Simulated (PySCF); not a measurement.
Bonds (- single, = double, # triple, : aromatic): C1=C2 1.335 Å, C2-F3 1.334 Å, C2-C4 1.426 Å, C4#C5 1.220 Å, C5-Si6 1.814 Å, Si6-F7 1.609 Å, Si6-F8 1.609 Å. C1 carries H9, H10; Si6 carries H11. H10 is cis to F3; H9 is trans to F3.

Geometry: PBE0-D3(BJ)/def2-SVP; GIAO shifts from PySCF 2.14, gas phase, non-relativistic, averaged over equivalent atoms.

At PBE0/def2-SVP (131 basis functions, 19 s wall time on 1 thread of an Arm Neoverse N1, shared host):
```csv
atoms,δ (ppm)
C2,145.9
C1,108.3
C4,96.4
C5,89.2
F3,-81.3
F7/F8,-115.4
Si6,-51.0
H10,5.35
H9,5.20
H11,4.65
```

Chemical shifts δ = σref − σ; ¹³C (σref 193.72) and ²⁹Si (σref 407.17) and ¹H (σref 31.34) vs TMS; ¹⁹F (σref 214.64) vs CFCl3, all at this level.

Question: Predict the values at B97-D/pcSseg-1 on the same geometry.

Answer: 
| atoms | δ at B97-D/pcSseg-1 | change |
| --- | --- | --- |
| C2 | 148.9 | +3.0 |
| C1 | 107.9 | -0.4 |
| C4 | 97.8 | +1.4 |
| C5 | 88.0 | -1.2 |
| F3 | -106.0 | -24.7 |
| F7/F8 | -160.5 | -45.1 |
| Si6 | -50.0 | +1.0 |
| H10 | 5.39 | +0.04 |
| H9 | 5.28 | +0.08 |
| H11 | 4.77 | +0.12 |

Shifts are taken against calculated references (same method and geometry level): ¹³C (179.17 ppm), ²⁹Si (347.23 ppm), ¹H (31.41 ppm) vs TMS; ¹⁹F (154.77 ppm) vs CFCl3.

The largest change is at F7/F8 (fluorine bonded to Si). Cost: 158 basis functions, 31 s wall time on 1 thread of an Arm Neoverse N1, shared host. The order of the carbon signals is the same at both levels.

Unscaled 19F shifts against computed CFCl3 carry errors that often reach 10 to 50 ppm.
